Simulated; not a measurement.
Reactions of `C=C(F)BS`.

Isolated molecules relaxed with PBE0-D4/def2-TZVP; ΔE leaves out vibrations. CCSD(T)/CBS is the MP2 limit (def2-TZVPP, def2-QZVPP) plus CCSD(T) − MP2 in def2-TZVPP, frozen cores. This one scheme is used for every species. DFT in def2-TZVPP. Each species was taken in one conformer, which may not be the lowest.

| reaction | B2PLYP (eV) | CCSD/CBS(def2) (eV) | MP2/CBS(def2) (eV) |
| --- | --- | --- | --- |
| `C=C(F)BS` + HCl → `C=C(F)BCl` + H₂S | -0.02 | -0.02 | 0.00 |
| `C=C(F)BS` + `O[SiH3]` → `[SiH3]OBS` + `C=CF` | -0.97 | -0.99 | -0.95 |
| `C=C(F)BS` + H₂S → `C=C(F)S` + `BS` | 0.73 | 0.76 | 0.73 |
| `C=C(F)BS` + H₂O → `C=C(F)BO` + H₂S | -0.57 | -0.54 | -0.45 |
| `C=C(F)BS` + CH₃OH → `COBS` + `C=CF` | -1.08 | -1.06 | -1.04 |
| `C=C(F)BS` + H₂ → `BS` + `C=CF` | 0.01 | -0.01 | 0.11 |

Q: Give the CCSD(T)/CBS values in the same order. (An estimate is asked.)

A: The calculation gave: 0.00, -0.96, 0.75, -0.50, -1.04, 0.05 eV.

Largest T1 diagnostic: 0.015, for `BS`.

Wall times of runs on species here: PBE0-D4/def2-TZVP vibrational analysis (14 runs), 0.15 s to 2.9 min each. They ran on 2 threads of various AMD EPYC and Arm Neoverse processors (where recorded). Some shared hosts; development build.
